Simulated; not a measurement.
`CN[BH][AlH2]` + `N=C=O` → `O=C=[N][AlH2]` + `BNC`  (cleavage of the Al–B bond)

Gas-phase electronic energies from the program, PBE0-D4/def2-TZVP geometries. CBS: MP2 limit from def2 TZ/QZ plus the TZ coupled-cluster correction, frozen cores. This one scheme is used for every species. Functionals use def2-TZVPP. Each species was taken in one conformer, which may not be the lowest.

```
        species  ωB97M-V energy (Eh)
 `CN[BH][AlH2]`           -364.30726
        `N=C=O`           -168.70792
`O=C=[N][AlH2]`           -411.76714
          `BNC`           -121.31891
```

(1) Work out ΔE.

Largest T1 diagnostic among the species: 0.018.

Answers

(1) ΔE = (-411.76714) + (-121.31891) − (-364.30726) − (-168.70792) = -0.07087 Eh = -186.1 kJ/mol. CCSD(T)/CBS gives -183.7 kJ/mol.

Leaving LDA and LC-ωPBE aside and taking each functional with its dispersion term where it has one, the values, not all of them listed here, spread over 34.7 kJ/mol, from BHLYP-D4 to revPBE-D4. In def2-TZVPP, CCSD(T) changes the Hartree–Fock value by +29.1 kJ/mol (the triples alone add +4.4 kJ/mol) and MP2 changes it by +18.6 kJ/mol.

Wall-clock times of runs on species here (4 to 11 atoms): revPBE-D4/def2-TZVPP single point (4 runs), 0.75 to 2.8 s each; PBE0-D4/def2-TZVP vibrational analysis (4 runs), 16 s to 3.1 min each. They ran on 2 to 4 threads of various AMD EPYC and Arm Neoverse processors (where recorded). Some hosts were shared with other jobs. The program was a development build.
